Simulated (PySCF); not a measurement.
## Structure revision by computed shifts

A compound C8H11FN2 gives the data below (simulated from a calculation) and was assigned the structure `CCn1nc(F)cc1C1CC1`.

$^{13}$C{$^{1}$H} NMR (computed): δ 175.5 (C), 172.7 (C), 145.1 (CH), 114.9 (CH), 39.6 (C), 32.3 (CH3, 3C).

$^{1}$H NMR (400 MHz, computed): δ 9.51 (m, 1H), 7.35 (m, 1H), 1.51 (s, 9H).

- structure optimised with GFN2-xTB
- NMR shieldings at PBE0/pcSseg-1/GIAO
- program: PySCF 2.14.0 with density-fitted response routines
- a single conformation, in vacuum, equivalent nuclei averaged, relativity neglected

δ = σ(ref) − σ, references computed at the same level: TMS for $^{1}$H and $^{13}$C.

(1) Compare with the shifts computed for the proposed structure, pairing carbons in order of shift.

(2) Which isomer fits?

Answers

(1) Atoms are numbered as in `[CH3:1][CH2:2][n:3]1[n:4][c:5]([F:6])[cH:7][c:8]1[CH:9]1[CH2:10][CH2:11]1`. Each H is labelled by its parent atom.

| atom | computed for proposal | given list | difference |
| --- | --- | --- | --- |
| C5 | 172.2 | 175.5 | -3.3 |
| C8 | 150.5 | 172.7 | -22.2 |
| C7 | 88.5 | 145.1 | -56.6 |
| C2 | 47.3 | 114.9 | -67.6 |
| C1 | 18.6 | 39.6 | -21.0 |
| C10 | 14.5 | 32.3 | -17.8 |
| C11 | 14.5 | 32.3 | -17.8 |
| C9 | 10.0 | 32.3 | -22.3 |

The rms difference is 35.1 ppm and the largest -67.6 ppm at C2 (sp3 CH2 bonded to N). The proposal also would give 7 carbon signals, not 6. The carbon types in order of shift don't match either: C, C, CH, CH2, CH3, CH2, CH2, CH for the proposal against C, C, CH, CH, C, CH3, CH3, CH3 in the data. The proposal doesn't fit.

(2) `CC(C)(C)c1cc(F)cnn1`.

1. Carbon types of the structure: 3 × C, 2 × CH, 3 × CH3, which accounts for all hydrogens.
2. δC 175.5: substituted aromatic carbon next to a ring nitrogen.
3. δC 172.7: aromatic carbon bearing fluorine; the electronegative substituent deshields the carbon that carries it.
4. δC 145.1: aromatic CH next to a ring nitrogen; the adjacent pyridine-type nitrogen withdraws density from it.
5. δH 9.51: hydrogen on an aromatic CH next to a ring nitrogen; ring current plus the neighbouring ring nitrogen.

This is the structure that produced the data.

Splittings by $^{19}$F in the carbon and heteronuclear signals aren't shown, as no couplings were computed. Shifts are as computed. Against solution values, carbons near 30 ppm lie about +3 ppm off and those near 130 ppm about +5 ppm. Of 1211 compounds with measured shifts, 218 miss one by over three times the rms of a fit or turn the order of signals round; such compounds aren't used in these exercises. No couplings were computed; multiplicities are counted from neighbouring protons, with m where these are inequivalent, close in shift, in a saturated or five-membered ring or joined by F or P, and br s for small geminal =CH2 splittings.

Timing: of two timed runs behind this (PBE0/pcSseg-1 NMR shielding; inputs of 22 atoms), the shorter needed 66 s of wall time and the longer 2.8 min, on one thread of Intel Xeon Platinum 8488C (where recorded). Some hosts were shared, so the times are rough.
